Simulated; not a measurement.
All-electron atom: Pd IV in [Kr] 4d7.

Method: scalar-relativistic Kohn-Sham, PBE, spin-polarised, spherical densities, finite nucleus; open shells are filled with parallel spins first (spin-orbit coupling, left out, can overturn this in heavy ions); Fermi nuclear charge, rms radius 4.5318 fm; computed with a radial shooting solver on a logarithmic mesh with Libxc functionals.

Energy parts (eV):
| part | energy |
|---|---|
| total | -137240.574 |
| kinetic | 142352.355 |
| electron-nucleus | -329882.933 |
| Hartree | 54171.082 |
| exchange-correlation | -3881.077 |

Orbitals (lengths in bohr, moments of r in powers of bohr; r(max) is where P^2 peaks):
orbital  occ.  eigenvalue (eV)      <r^4>   r(max)
1s up       1        -24206.74  4.883e-06  0.02066
1s down     1        -24206.75  4.883e-06  0.02066
2s up       1        -3570.249  0.0008750   0.1168
2s down     1        -3569.677  0.0008749   0.1168
2p up       3        -3205.228  0.0006271  0.09340
2p down     3        -3204.796  0.0006269  0.09340
3s up       1        -677.7992    0.04160   0.3418
3s down     1        -677.5178    0.04155   0.3418
3p up       3        -557.8500    0.04476   0.3349
3p down     3        -557.5265    0.04466   0.3350
3d up       5        -367.4225    0.04388   0.2823
3d down     5        -366.9104    0.04373   0.2824
4s up       1        -127.0960      1.484   0.8501
4s down     1        -124.7227      1.477   0.8482
4p up       3         -92.5085      2.226   0.9065
4p down     3         -90.0414      2.231   0.9043
4d up       5         -42.6897      7.023    1.058
4d down     2         -40.2692      7.493    1.057
5s up       0         -31.0879      57.79    2.144
5s down     0         -29.8920      61.95    2.177
5p up       0         -23.5703      106.7    2.493
5p down     0         -22.6621      115.4    2.534

The highest occupied level is 4d down at -40.269 eV. The electron density at the nucleus is 1.36e+05 e/bohr^3 (large components only).

Run time: the run behind this took 0.24 s on one thread (processor not recorded).
